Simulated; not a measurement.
Question: The mean radii <r> (bohr) of the occupied orbitals of an atom or ion are listed with their occupations. All-electron calculation, scalar-relativistic Kohn-Sham, BLYP, spin-polarised, spherical densities, point nucleus. Program: a radial shooting solver on a logarithmic mesh with Libxc functionals.

| orbital | occ. | <r> |
|---|---|---|
| 1s up | 1 | 0.01503 |
| 1s down | 1 | 0.01503 |
| 2s up | 1 | 0.06321 |
| 2s down | 1 | 0.06321 |
| 2p up | 3 | 0.05799 |
| 2p down | 3 | 0.05799 |
| 3s up | 1 | 0.1631 |
| 3s down | 1 | 0.1631 |
| 3p up | 3 | 0.1660 |
| 3p down | 3 | 0.1660 |
| 3d up | 5 | 0.1506 |
| 3d down | 5 | 0.1506 |
| 4s up | 1 | 0.3565 |
| 4s down | 1 | 0.3565 |
| 4p up | 3 | 0.3817 |
| 4p down | 3 | 0.3817 |
| 4d up | 5 | 0.3987 |
| 4d down | 5 | 0.3987 |
| 4f up | 7 | 0.4070 |
| 4f down | 7 | 0.4070 |
| 5s up | 1 | 0.7676 |
| 5s down | 1 | 0.7676 |
| 5p up | 3 | 0.8686 |
| 5p down | 3 | 0.8682 |
| 5d up | 5 | 1.062 |
| 5d down | 5 | 1.059 |
| 6s up | 1 | 1.716 |
| 6s down | 1 | 1.712 |
| 6p up | 1 | 2.028 |

Name the element and its charge. Open shells, if any, are filled with parallel spins first.

Answer: Z = 86, radon, charge +5: Rn5+ in [Hg] 6p1. The 1s radius gives Z: for a bare nucleus <r> = (2 gamma + 1)/(2Z) with gamma = sqrt(1 - (Z/c)^2), 0.01487 bohr for Z = 86, and screening makes it slightly larger (0.01503 here). The occupations add up to 81, and the charge is Z minus that.

Cost: the run behind this took 0.42 s of wall time on one thread (processor not recorded).
